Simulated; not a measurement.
The numbers below are computed, except where a source is named.
Question: The mean radii <r> (bohr) of the occupied orbitals of an atom or ion are listed with their occupations. Level of theory: Dirac Kohn-Sham, LDA (Slater exchange, Perdew-Wang correlation), spin-unpolarised, spherical densities, finite nucleus; Fermi nuclear charge, rms radius of each element as measured or else 0.836 A^(1/3) + 0.57 fm (a radial shooting solver on a logarithmic mesh with Libxc functionals).

orbital  occ.       <r>
1s1/2       2  0.009494
2s1/2       2   0.03889
2p1/2       2   0.02993
2p3/2       4   0.04370
3s1/2       2    0.1034
3p1/2       2   0.09527
3p3/2       4    0.1198
3d3/2       4    0.1020
3d5/2       6    0.1086
4s1/2       2    0.2220
4p1/2       2    0.2170
4p3/2       4    0.2617
4d3/2       4    0.2528
4d5/2       6    0.2645
4f5/2       6    0.2434
4f7/2       8    0.2489
5s1/2       2    0.4376
5p1/2       2    0.4433
5p3/2       4    0.5303
5d3/2       4    0.5584
5d5/2       6    0.5839
6s1/2       2    0.8859
6p1/2       2    0.9392
5f5/2       6    0.6668
5f7/2       8    0.6827
6p3/2       4     1.167
6d3/2       4     1.496
7s1/2       2     2.216
6d5/2       6     1.618
7p1/2       2     2.805

Name the element and its charge. Open shells, if any, fill j = l - 1/2 first.

Answer: Z = 114, flerovium, charge 0: Fl in [Rn] 5f14 6d10 7s2 7p2. The 1s radius gives Z: for a bare nucleus <r> = (2 gamma + 1)/(2Z) with gamma = sqrt(1 - (Z/c)^2), 0.009254 bohr for Z = 114, and screening makes it slightly larger (0.009494 here). The occupations add up to 114, and the charge is Z minus that.

The run behind this took 0.28 s of wall time on one thread (processor not recorded).
